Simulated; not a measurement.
A set of 12 reactions (isomerisation), with CCSD(T)/CBS values in kJ/mol:

```csv
reaction,ΔE
`O[CH2][SnH2][SH]` → `SC[O][SnH3]`,50.5
`[SiH3]OCCCl` → `CO[SiH](C)Cl`,-213.8
`OBC(F)[SiH3]` → `OC([SiH3])BF`,-4.5
`[InH2][C]1=NC1` → `C#[C][InH][NH2]`,-132.8
`[SiH3][S][GeH3]` → `S[SiH2][GeH3]`,32.8
`C=CSCC` → `C=CCCS`,5.5
`CC(=O)C1CC1` → `C=C1OC1(C)C`,95.4
`FC1=N[SiH2]C1` → `N=C=C(F)[SiH3]`,166.4
`[CH3][Al]1[CH2][SnH2]1` → `[AlH2]/[CH]=[CH]/[SnH3]`,80.1
`CO[SiH2]BO` → `OCBO[SiH3]`,-12.7
`N/C=C/[SiH2]Cl` → `C/C=N\[SiH2]Cl`,-32.7
`[SiH3][CH]1[CH2][GaH]1` → `C[CH]1[SiH2][GaH]1`,20.0
```

Gas-phase electronic energies from the program, PBE0-D4/def2-TZVP geometries. CCSD(T)/CBS is the MP2 limit (def2-TZVPP, def2-QZVPP) plus CCSD(T) − MP2 in def2-TZVPP, frozen cores. Double bonds are as drawn, so ΔE can hold a change between cis and trans. DFT in def2-TZVPP. B3LYP here is the variant with VWN-RPA as its local correlation; programs differ in this. def2 core potentials past Kr. For Ga, Ge, In, Sn outer-core shells are correlated without core-valence functions, which leaves a few kJ/mol of doubt a bond. Scalar relativity is left out up to krypton. Each species was taken in one conformer, which may not be the lowest.

Q: Give the mean, mean absolute and largest difference (level minus CCSD(T)/CBS, kJ/mol) for: PBE-D4, r2SCAN-D4, ωB97X-V, ωB97M-V, r2SCAN, PBE0, B3LYP, MP2/def2-TZVPP, CCSD/def2-TZVPP, CCSD(T)/def2-TZVPP, MP2/def2-QZVPP, HF/CBS(def2), MP2/CBS(def2), CCSD/CBS(def2). (Estimate.)

A: the program gave:
| level | mean | mean absolute | largest |
| --- | --- | --- | --- |
| PBE-D4 | 5.4 | 11.0 | 43.9 |
| r2SCAN-D4 | 2.9 | 7.9 | 29.6 |
| ωB97X-V | 1.0 | 7.8 | 33.1 |
| ωB97M-V | 1.2 | 3.8 | 20.1 |
| r2SCAN | 2.9 | 7.9 | 29.5 |
| PBE0 | 5.3 | 8.8 | 39.8 |
| B3LYP | -0.4 | 7.3 | -29.1 |
| MP2/def2-TZVPP | 0.7 | 5.0 | -16.4 |
| CCSD/def2-TZVPP | -2.1 | 5.1 | -15.0 |
| CCSD(T)/def2-TZVPP | -1.0 | 4.0 | -11.1 |
| MP2/def2-QZVPP | 1.1 | 5.8 | 13.5 |
| HF/CBS(def2) | -6.8 | 13.5 | -53.9 |
| MP2/CBS(def2) | 1.7 | 6.7 | 14.0 |
| CCSD/CBS(def2) | -1.1 | 2.0 | -5.6 |

The largest T1 diagnostic in the set is 0.017, for `[SiH3][CH]1[CH2][GaH]1` (customary mark 0.02).

CCSD(T)/CBS is a level of theory with its own doubt, and the functionals carry their triple-zeta basis error, so these figures describe this set and don't rank the functionals.

Wall times of runs on species here (8 to 14 atoms): PBE-D4/def2-TZVPP single point (24 runs), 1.2 to 12 s each on 2 to 4 threads, plus one NVIDIA H100 GPU for one of the runs; wB97X-V/def2-TZVPP single point (24 runs), 3.2 to 21 s each on 2 to 4 threads, plus one NVIDIA H100 GPU for one of the runs; MP2/def2-QZVPP single point (24 runs), 9 to 52 s each on 2 to 4 threads, plus one NVIDIA H100 GPU for one of the runs; PBE0-D4/def2-TZVP vibrational analysis (9 runs), 77 s to 4.4 min each on 2 to 4 threads. They ran on various AMD EPYC, Arm Neoverse and Intel Xeon processors (where recorded). Some hosts and some GPUs were shared, so the times are rough. The program was a development build.
